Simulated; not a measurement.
Species: Bk3+. Configuration: [Hg] 5f8 6p5.75 7s0.25 (fractional occupations, a model configuration). All-electron calculation, scalar-relativistic Kohn-Sham, r2SCAN, spin-polarised, spherical densities, finite nucleus; open shells are filled with parallel spins first (spin-orbit coupling, left out, can overturn this in heavy ions); meta-GGA in the generalised Kohn-Sham scheme; Fermi nuclear charge, rms radius 5.82 fm (estimated from 0.836 A^(1/3) + 0.57 fm). Program: a radial shooting solver on a logarithmic mesh with Libxc functionals.

X-ray form factor f0, the Fourier transform of the density (f0(0) = 94):

sin(theta)/lambda (1/angstrom)  f0 (electrons)
0.05                                    93.076
0.1                                     90.489
0.15                                    86.703
0.2                                     82.255
0.25                                    77.607
0.3                                     73.080
0.4                                     65.011
0.5                                     58.400
0.6                                     52.941
0.8                                     44.317
1                                       37.807
1.25                                    31.565
1.5                                     26.549
2                                       19.184

Time and hardware: the calculation behind this took 0.31 s (wall time) on one thread (processor not recorded).
